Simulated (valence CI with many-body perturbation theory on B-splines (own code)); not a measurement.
**Which ion has this spectrum?**

A relativistic CI+MBPT calculation for an atom or ion with 5 electrons gives these levels (× 10³ cm⁻¹):

```csv
J,Parity,E,g
1/2,odd,0.00,0.54
1/2,even,4151.5,1.90
3/2,odd,75365,1.25
3/2,even,78135,1.56
5/2,even,78435,1.24
3/2,even,79581,0.93
1/2,even,79623,1.27
3/2,odd,83761,1.26
5/2,even,153732,1.37
1/2,even,155296,1.87
3/2,even,155313,1.13
3/2,odd,158348,1.40
5/2,odd,158452,1.11
1/2,odd,159347,0.54
```

The energies are calculated, and their last digits are not significant.

Task: Which is it?
A. Rg106+
B. Sg101+
C. Hs103+
D. Db100+

Result: C. Hs103+, ground level (2s^2 2p1/2) J=1/2.

Time and hardware: the run behind this took 2.7 min of wall time on one thread of Intel Xeon Platinum 8259CL (Skylake/Cascade Lake). The host was shared, so the time is rough.
